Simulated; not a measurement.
Someone proposes this structure and relaxes it. [Cl2HSi]+ (intended: bonds Cl1–Si2, Si2–Cl3, Si2–H4), positions of Si2 and Cl3 exchanged.

```xyz
4

Cl    -1.7045    -0.8164     0.0390
Si     1.7110    -0.8130    -0.0123
Cl     0.0015     0.0903    -0.0008
H     -0.0081     1.5391    -0.0260
```
Charge +1, spin multiplicity 1.

Problem. Where does a relaxation with PBE/def2-TZVP, restricted as run take it?

Solution. After 64 energy evaluations the energy has fallen by 594.5 kJ/mol and it ends as a complex of ClH + ClSi (closest contact Cl1···Cl3 3.4 Å, total charge +1). Against the start: No longer counted as bonds: Cl1–Cl3 (1.93 → 3.38 Å), Cl3–H4 (1.45 → 4.06 Å). Newly counted as bonds: Cl1–H4 (2.90 → 1.29 Å). The end point (C1): minimum of the loosely bound pieces.

Final geometry:
```xyz
4

Cl    -1.7141     0.5047     0.5978
Si     2.9562    -0.8978     0.3319
Cl     1.2497    -0.5767    -0.6050
H     -2.4920     0.9698    -0.3248
```

Another start of this set ends 151.2 kJ/mol lower at this level (the intended structure, bonds Cl1–Si2, Si2–Cl3, Si2–H4; C2v). Which piece holds the charge is not read from the run. Distances between the pieces and their soft modes are only loosely converged. Bonds are judged by distance (1.2 times the sum of covalent radii, 1.32 for bridging hydrogen, 1.5 where pieces are held stiffly; atoms across a flat four-ring of two O, N, S or halogen bridges, and doubly bridged s-block atoms, are not joined).
